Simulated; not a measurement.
Born–Oppenheimer molecular dynamics of C2H8OSi2 (13 atoms, charge 0, multiplicity 1). It starts from a relaxed structure.

All numbers below come from an electronic-structure code, RKS PBE0/STO-3G.

- ensemble: NVT, Nosé–Hoover chain
- time step: 3 fs
- steps asked: 40
- set temperature: 100 K
- thermostat: time constant 100 fs, chain length 3 (defaults)
- seed: 40587

Frames 6 fs apart, positions in Å.

Velocities at 0.0 fs (Å/ps):

```
C 4.90 1.44 -0.92
O 1.36 0.31 2.05
C 2.35 0.98 -2.31
Si -0.30 -1.12 1.18
Si -3.00 -0.73 -0.68
H 7.12 -3.63 -1.60
H -24.28 12.18 -1.11
H 8.46 0.70 -9.01
H 3.47 -0.43 2.64
H -11.18 -5.68 4.32
H -3.65 9.60 -8.39
H -10.07 8.20 9.25
H 13.95 -3.26 -4.36
```

```xyz
13
Properties=species:S:1:pos:R:3 time_fs=0.0 energy_less_start_eV=0.000 T=100
C -1.950 -0.809 0.057
O -0.876 -0.399 0.952
C -0.011 0.504 0.213
Si 1.307 -0.103 -1.030
Si 1.731 0.837 0.884
H -2.563 0.048 -0.289
H -1.570 -1.336 -0.843
H -2.599 -1.501 0.622
H -0.542 1.413 -0.124
H 1.386 0.587 -2.296
H 1.461 -1.531 -1.163
H 2.093 2.226 1.029
H 2.154 0.029 2.002
13
Properties=species:S:1:pos:R:3 time_fs=6.0 energy_less_start_eV=0.232 T=38
C -1.924 -0.796 0.058
O -0.867 -0.396 0.962
C 0.002 0.506 0.203
Si 1.305 -0.108 -1.023
Si 1.715 0.834 0.881
H -2.556 0.075 -0.287
H -1.620 -1.342 -0.963
H -2.589 -1.524 0.609
H -0.535 1.434 -0.121
H 1.323 0.574 -2.301
H 1.446 -1.545 -1.213
H 2.027 2.225 1.073
H 2.219 0.022 1.960
13
Properties=species:S:1:pos:R:3 time_fs=12.0 energy_less_start_eV=0.115 T=59
C -1.923 -0.791 0.042
O -0.854 -0.393 0.958
C -0.002 0.499 0.208
Si 1.304 -0.113 -1.024
Si 1.706 0.835 0.882
H -2.533 0.078 -0.211
H -1.528 -1.260 -0.838
H -2.562 -1.492 0.600
H -0.519 1.424 -0.129
H 1.282 0.573 -2.285
H 1.429 -1.520 -1.203
H 2.005 2.244 1.089
H 2.232 -0.001 1.938
13
Properties=species:S:1:pos:R:3 time_fs=18.0 energy_less_start_eV=0.121 T=57
C -1.921 -0.781 0.050
O -0.848 -0.395 0.953
C -0.011 0.489 0.219
Si 1.303 -0.115 -1.031
Si 1.706 0.839 0.886
H -2.539 0.078 -0.251
H -1.474 -1.215 -0.822
H -2.552 -1.520 0.568
H -0.520 1.389 -0.136
H 1.280 0.593 -2.302
H 1.437 -1.572 -1.156
H 2.030 2.216 1.065
H 2.181 -0.014 1.939
13
Properties=species:S:1:pos:R:3 time_fs=24.0 energy_less_start_eV=0.238 T=40
C -1.915 -0.773 0.064
O -0.858 -0.405 0.961
C -0.006 0.492 0.221
Si 1.300 -0.116 -1.039
Si 1.711 0.843 0.888
H -2.575 0.086 -0.310
H -1.507 -1.249 -0.952
H -2.560 -1.567 0.535
H -0.552 1.371 -0.131
H 1.315 0.568 -2.294
H 1.460 -1.518 -1.114
H 2.105 2.246 1.046
H 2.113 -0.017 1.987
13
Properties=species:S:1:pos:R:3 time_fs=30.0 energy_less_start_eV=0.083 T=59
C -1.923 -0.786 0.037
O -0.872 -0.416 0.975
C 0.000 0.503 0.217
Si 1.297 -0.112 -1.040
Si 1.722 0.847 0.888
H -2.565 0.084 -0.201
H -1.546 -1.242 -0.893
H -2.555 -1.521 0.556
H -0.576 1.391 -0.129
H 1.372 0.545 -2.343
H 1.503 -1.568 -1.121
H 2.148 2.194 1.038
H 2.052 0.028 2.016
13
Properties=species:S:1:pos:R:3 time_fs=36.0 energy_less_start_eV=0.172 T=35
C -1.944 -0.803 0.029
O -0.874 -0.418 0.974
C -0.013 0.509 0.221
Si 1.298 -0.111 -1.037
Si 1.735 0.847 0.884
H -2.547 0.075 -0.179
H -1.560 -1.220 -0.869
H -2.565 -1.510 0.565
H -0.565 1.420 -0.133
H 1.420 0.504 -2.317
H 1.503 -1.507 -1.143
H 2.175 2.237 1.051
H 2.046 0.051 2.061
13
Properties=species:S:1:pos:R:3 time_fs=42.0 energy_less_start_eV=0.086 T=59
C -1.958 -0.806 0.051
O -0.871 -0.415 0.953
C -0.028 0.513 0.229
Si 1.300 -0.108 -1.026
Si 1.747 0.846 0.879
H -2.588 0.065 -0.286
H -1.583 -1.233 -0.901
H -2.599 -1.581 0.535
H -0.561 1.413 -0.121
H 1.450 0.546 -2.328
H 1.487 -1.557 -1.156
H 2.123 2.209 1.042
H 2.083 0.075 2.036
13
Properties=species:S:1:pos:R:3 time_fs=48.0 energy_less_start_eV=0.186 T=59
C -1.966 -0.804 0.060
O -0.878 -0.414 0.930
C -0.024 0.518 0.228
Si 1.302 -0.108 -1.016
Si 1.752 0.843 0.874
H -2.657 0.048 -0.272
H -1.542 -1.311 -0.911
H -2.610 -1.593 0.577
H -0.577 1.399 -0.094
H 1.447 0.589 -2.250
H 1.446 -1.523 -1.137
H 2.069 2.263 1.020
H 2.170 0.050 2.023
13
Properties=species:S:1:pos:R:3 time_fs=54.0 energy_less_start_eV=0.127 T=57
C -1.974 -0.815 0.044
O -0.887 -0.414 0.921
C -0.009 0.519 0.220
Si 1.302 -0.105 -1.006
Si 1.753 0.841 0.874
H -2.626 0.007 -0.199
H -1.595 -1.307 -0.844
H -2.543 -1.513 0.664
H -0.549 1.427 -0.088
H 1.433 0.648 -2.252
H 1.419 -1.546 -1.130
H 2.025 2.242 0.978
H 2.243 0.061 1.969
13
Properties=species:S:1:pos:R:3 time_fs=60.0 energy_less_start_eV=0.130 T=55
C -1.976 -0.826 0.048
O -0.885 -0.407 0.920
C -0.003 0.508 0.216
Si 1.302 -0.100 -1.004
Si 1.749 0.839 0.877
H -2.605 0.011 -0.239
H -1.704 -1.317 -0.876
H -2.542 -1.517 0.665
H -0.486 1.470 -0.100
H 1.401 0.616 -2.237
H 1.402 -1.534 -1.146
H 2.048 2.256 0.949
H 2.297 0.069 1.980
13
Properties=species:S:1:pos:R:3 time_fs=66.0 energy_less_start_eV=0.210 T=49
C -1.979 -0.829 0.061
O -0.878 -0.398 0.919
C -0.001 0.498 0.217
Si 1.305 -0.097 -1.010
Si 1.747 0.839 0.884
H -2.657 0.072 -0.275
H -1.672 -1.377 -0.916
H -2.632 -1.552 0.617
H -0.483 1.453 -0.099
H 1.365 0.576 -2.299
H 1.404 -1.518 -1.168
H 2.102 2.240 0.935
H 2.288 0.104 1.992
```

Of the whole run (120 fs, mean temperature of the second half 63 K): The conserved energy wandered by up to 14.0 meV per atom (net 6.4 meV per atom), which is poor conservation. The mean temperature of the second half is 37 % below the set value. A step of 3 fs is long for free X–H stretches (periods near 10 fs) and can bias their spread and the temperature. A run of 0.12 ps of so small a system gives no equilibrium averages. Limits of this set-up: minimal basis.

Run time: 82 s on 1 thread of Intel(R) Xeon(R) Platinum 8488C (Sapphire Rapids) (shared host), peak memory 0.12 GiB.
